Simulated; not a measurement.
Consider the formal exchange of groups at a C–C bond: `C[C@@H]1[O][Ge@@H]1[OH]` + `Cl[SiH]1CC1` → `C[C@H]1C[Si@H]1Cl` + `[OH][GeH]1[CH2][O]1`.

Calculated with an electronic-structure code (gas phase, PBE0-D4/def2-TZVP geometries, no zero-point term in ΔE). CBS: MP2 limit from def2 TZ/QZ plus the TZ coupled-cluster correction, frozen cores. Functionals use def2-TZVPP. B3LYP here is the variant with VWN-RPA as its local correlation; programs differ in this. For Ge outer-core shells are correlated without core-valence functions, which leaves a few kJ/mol of doubt a bond. Scalar relativity is left out up to krypton. Each species was taken in one conformer, which may not be the lowest.

```
             level  ΔE (kJ/mol)  difference from CCSD(T)/CBS
            PBE-D4         21.3                         -0.7
         r2SCAN-D4         23.4                          1.4
           PBE0-D4         20.8                         -1.2
          B3LYP-D4         21.2                         -0.8
           ωB97X-V         21.5                         -0.5
           ωB97M-V         21.6                         -0.4
            B2PLYP         22.6                          0.6
               PBE         22.5                          0.5
            r2SCAN         23.8                          1.8
              PBE0         21.9                         -0.1
             B3LYP         23.0                          1.0
     HF/def2-TZVPP         22.7                          0.7
    MP2/def2-TZVPP         21.0                         -1.0
SCS-MP2/def2-TZVPP         20.9                         -1.1
   CCSD/def2-TZVPP         21.1                         -0.9
CCSD(T)/def2-TZVPP         21.2                         -0.8
     HF/def2-QZVPP         22.4                          0.4
    MP2/def2-QZVPP         21.3                         -0.7
SCS-MP2/def2-QZVPP         21.2                         -0.8
      HF/CBS(def2)         22.4                          0.4
     MP2/CBS(def2)         21.7                         -0.3
    CCSD/CBS(def2)         21.8                         -0.2
       CCSD(T)/CBS         22.0                            0
```

Largest T1 diagnostic among the species: 0.014.

CCSD(T)/CBS has its own doubt, a few kJ/mol and more with outer-core shells, so smaller differences from it don't rank the levels.

Wall-clock times of runs on species here (8 to 12 atoms): PBE-D4/def2-TZVPP single point (4 runs), 2.3 to 3.6 s each on 2 to 4 threads; B3LYP-D4/def2-TZVPP single point (4 runs), 4.4 to 6.5 s each on 2 to 4 threads; wB97X-V/def2-TZVPP single point (4 runs), 6.5 to 11 s each on 2 to 4 threads; B97M-V/def2-TZVPP single point (2 runs), 13 to 14 s each on 2 threads; PBE0-D4/def2-TZVP relaxation (4 runs), 27 to 81 s each on 2 to 4 threads; PBE0-D4/def2-TZVP vibrational analysis (2 runs), 2.4 to 2.7 min each on 2 threads. They ran on various Arm Neoverse and Intel Xeon processors. The hosts were shared with other jobs. The program was a development build.
